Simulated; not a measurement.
Reactions of C2H7FSSi, SMILES `C[SiH](S)CF`.

Program: an electronic-structure code. Geometries: PBE0-D4/def2-TZVP. ΔE: electronic, gas phase. CCSD(T)/CBS is the MP2 limit (def2-TZVPP, def2-QZVPP) plus CCSD(T) − MP2 in def2-TZVPP, frozen cores. This one scheme is used for every species. Functionals use def2-TZVPP. Triplets are unrestricted, without spin–orbit coupling. Scalar relativity is left out up to krypton. One conformer a species, not always the lowest.

| reaction | PBE0-D4 (kcal/mol) | PBE-D4 (kcal/mol) | CCSD(T)/CBS(def2) (kcal/mol) |
| --- | --- | --- | --- |
| `C[SiH](S)CF` + HCl → `C[SiH](S)CCl` + H–F | -9.4 | -8.6 | -10.9 |
| `C[SiH](S)CF` + H₂ → `C[SiH2]CF` + H₂S | 11.4 | 12.1 | 11.2 |
| `C[SiH](S)CF` → `[CH2]` (triplet) + `C[SiH](F)S` | 54.9 | 58.6 | 52.7 |
| `C[SiH](S)CF` + H₂ → `FC[SiH2]S` + CH₄ | -4.5 | -3.9 | -4.2 |
| `C[SiH](S)CF` + `[CH3][Zn][CH2]Cl` → `C[SiH](S)CCl` + `[CH3][Zn][CH2]F` | 1.1 | 0.9 | 1.3 |
| `C[SiH](S)CF` → `FC[SiH2]CS` | 29.7 | 29.1 | 29.4 |
| `C[SiH](S)CF` + `C=C[SiH2]Cl` → `C[SiH](S)[SiH2]Cl` + `C=CCF` | -0.3 | -0.6 | 2.7 |
| `C[SiH](S)CF` + H–F → `C[SiH](F)CF` + H₂S | -15.6 | -15.1 | -17.5 |
| `C[SiH](S)CF` + `O[SiH](F)S[SiH2]Cl` → `CO[SiH](F)S[SiH2]Cl` + `FC[SiH2]S` | 25.2 | 24.8 | 25.6 |
| `C[SiH](S)CF` → `C[SiH](F)CS` | -30.4 | -29.0 | -33.4 |

Largest T1 diagnostic: 0.013, for `[CH3][Zn][CH2]F`.

Wall times of runs on species here (2 to 13 atoms): PBE-D4/def2-TZVPP single point (21 runs), 0.1 to 7 s each on 2 to 4 threads, plus one NVIDIA H100 GPU for 2 of the runs; PBE0-D4/def2-TZVP vibrational analysis (12 runs), 0.15 s to 3.5 min each on 2 to 4 threads. They ran on various AMD EPYC, Arm Neoverse and Intel Xeon processors (where recorded). Some hosts and some GPUs were shared, and the program was a development build.
